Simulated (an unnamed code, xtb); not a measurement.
One start, two levels: Al3Si2, start arrangement: trapezoid, atoms in the order Al-Si-Al-Si-Al.

```xyz
5

Al     0.9158    -1.9013     1.3959
Si    -1.1215    -0.6641     1.1335
Al     0.7897    -0.1433    -0.2178
Si    -1.2476     1.0939    -0.4801
Al     0.6636     1.6148    -1.8315
```
Charge 0, spin multiplicity 2.

With GFN2-xTB in xtb 6.7.1 the first stationary point (minimum) lies 0.69 eV below the start; the network of the start is kept, and the end is planar, 7 bonds (2 Al with 2 neighbours, 1 Al with 4 neighbours, 2 Si with 3 neighbours); point group C2v.

Question: What does B3LYP (VWN5)-D3(BJ)/def2-TZVP, unrestricted as run in the unnamed code give from the same start?

Answer: A different structure: the first stationary point (first-order saddle, 220i cm⁻¹; Cs) lies 0.78 eV below the start; after following the imaginary mode down by a further 0.214 eV, the atoms rearrange to a network that is three-dimensional, 5 bonds (1 Al with 1 neighbour, 2 Al with 2 neighbours, 1 Si with 2 neighbours, 1 Si with 3 neighbours); point group C1.
Bonds (Å): Al1–Si2 2.537, Al1–Al3 2.674, Si2–Si4 2.199, Al3–Si4 2.499, Si4–Al5 2.505; angles (°): Si2–Al1–Al3 72.0, Al1–Si2–Si4 107.5, Al1–Al3–Si4 95.3, Si2–Si4–Al3 81.2, Si2–Si4–Al5 124.1, Al3–Si4–Al5 80.3. The multiplicity was held at 2; other spin states were not compared, and one may lie lower.
GFN2-xTB: This xTB method has no spin polarisation; the multiplicity only sets the occupations.
B3LYP (VWN5)-D3(BJ): Another start of this set ends 0.331 eV lower at this level (planar, 6 bonds (1 Al with 1 neighbour, 2 Al with 2 neighbours, 1 Si with 3 neighbours, 1 Si with 4 neighbours); Cs).
B3LYP (VWN5)-D3(BJ): <S²> = 0.76.
B3LYP (VWN5)-D3(BJ): At the first point: The run left the plane of its flat start without a push: numerical noise or an electronic solution of lower symmetry broke it. Bonds are judged by distance (1.2 times the sum of covalent radii, 1.32 for bridging hydrogen, 1.5 where pieces are held stiffly; atoms across a flat four-ring of two O, N, S or halogen bridges, and doubly bridged s-block atoms, are not joined).
